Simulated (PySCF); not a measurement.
Ionisation energy of Md⁹⁰⁺ by level of theory

Md⁹⁰⁺ [Ne] 3s1 (2S) → Md⁹¹⁺ [Ne] (1S), as a difference of total energies. All numbers are calculated (PySCF 2.14, the spin-free X2C one-electron Hamiltonian (Gaussian nucleus), in an even-tempered Gaussian basis (16 s from 36 bohr⁻², ratio 2.5; 13 p from 47 bohr⁻², ratio 2.5; 4 d from 170 bohr⁻², ratio 2.7; 4 f from 250 bohr⁻², ratio 2.7)). Correlated levels: outer shells: 1s2 frozen; virtual orbitals above 40 to 60 times the deepest correlated orbital energy dropped. The calculations carry no spin-orbit coupling.

```csv
method,ionisation energy (eV)
UHF,15460.9
MP2 (outer shells),15461.8
SCS-MP2 (outer shells),15461.7
CCSD (outer shells),15461.8
CCSD(T) (outer shells),15461.8
```

Breit and QED terms and the two-electron picture change are absent.

For comparison: 15400 ± 300 eV (theoretical estimate listed by NIST; NIST Atomic Spectra Database, ionization energies).
